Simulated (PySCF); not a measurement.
CCl3, charge +1, singlet, at a GFN2-xTB geometry (a state made from the parent by changing its charge); DF-HF/aug-cc-pVDZ (PySCF).

PySCF was given this input:
```python
from pyscf import gto, scf

mol = gto.Mole()
mol.atom = '''
    Cl   -1.081069   -1.259579    0.051182
    C     0.000502    0.000652    0.025198
    Cl    1.631838   -0.306943   -0.027559
    Cl   -0.550947    1.566291   -0.032517
'''
mol.basis = 'aug-cc-pvdz'
mol.charge = 1
mol.spin = 0
mol.verbose = 4
mol.build()

mf = scf.RHF(mol)
mf.conv_tol = 1e-4
mf = mf.density_fit(auxbasis='def2-universal-jkfit')
mf.kernel()
```

The log (banner, timings and long lists left out):

```
PySCF version 2.14.0

[INPUT] verbose = 4
[INPUT] num. atoms = 4
[INPUT] num. electrons = 56
[INPUT] charge = 1
[INPUT] spin (= nelec alpha-beta = 2S) = 0
[INPUT] symmetry False subgroup None
[INPUT] Mole.unit = angstrom
[INPUT] Symbol           X                Y                Z      unit          X                Y                Z       unit  Magmom
[INPUT]  1 Cl    -1.081069000000  -1.259579000000   0.051182000000 AA   -2.042924331757  -2.380259342254   0.096719962507 Bohr   0.0
[INPUT]  2 C      0.000502000000   0.000652000000   0.025198000000 AA    0.000948642515   0.001232101433   0.047617318887 Bohr   0.0
[INPUT]  3 Cl     1.631838000000  -0.306943000000  -0.027559000000 AA    3.083726899658  -0.580038205852  -0.052078962267 Bohr   0.0
[INPUT]  4 Cl    -0.550947000000   1.566291000000  -0.032517000000 AA   -1.041138939151   2.959861021371  -0.061448224392 Bohr   0.0

nuclear repulsion = 256.997836151387
number of shells = 32
number of NR pGTOs = 185
number of NR cGTOs = 104
basis = aug-cc-pvdz
ecp = {}

******** <class 'pyscf.df.df_jk.DFRHF'> ********
method = DFRHF
initial guess = minao
damping factor = 0
level_shift factor = 0
DIIS = <class 'pyscf.scf.diis.CDIIS'>
diis_start_cycle = 1
diis_space = 8
diis_damp = 0
SCF conv_tol = 0.0001
SCF conv_tol_grad = None
SCF max_cycles = 50
direct_scf = False
Set gradient conv threshold to 0.01
Initial guess from minao.
******** <class 'pyscf.df.df.DF'> ********
auxbasis = def2-universal-jkfit
init E= -1417.2409211735
  HOMO = -0.387800985310844  LUMO = -0.0337563229574425  gap/eV = 9.63405
cycle= 1 E= -1415.75226914432  delta_E= 1.49  |g|= 0.947  |ddm|= 1.92
  HOMO = -0.754683576688432  LUMO = -0.44305164785499  gap/eV = 8.47994
cycle= 2 E= -1415.81304340457  delta_E= -0.0608  |g|= 0.946  |ddm|= 1.55
  HOMO = -0.713056911719835  LUMO = -0.261556126612348  gap/eV = 12.28596
cycle= 3 E= -1416.02209628186  delta_E= -0.209  |g|= 0.0593  |ddm|= 0.665
  HOMO = -0.694121034036495  LUMO = -0.231630299216685  gap/eV = 12.58501
cycle= 4 E= -1416.02391346087  delta_E= -0.00182  |g|= 0.0193  |ddm|= 0.122
  HOMO = -0.698191925342126  LUMO = -0.231890862716049  gap/eV = 12.68870
cycle= 5 E= -1416.02417424206  delta_E= -0.000261  |g|= 0.00603  |ddm|= 0.0384
  HOMO = -0.698616386904826  LUMO = -0.232231324367919  gap/eV = 12.69098
cycle= 6 E= -1416.02420951968  delta_E= -3.53e-05  |g|= 0.0016  |ddm|= 0.015
  HOMO = -0.698615345174895  LUMO = -0.23207855300445  gap/eV = 12.69511
Extra cycle  E= -1416.02421168651  delta_E= -2.17e-06  |g|= 0.000789  |ddm|= 0.00379
converged SCF energy = -1416.02421168651
```
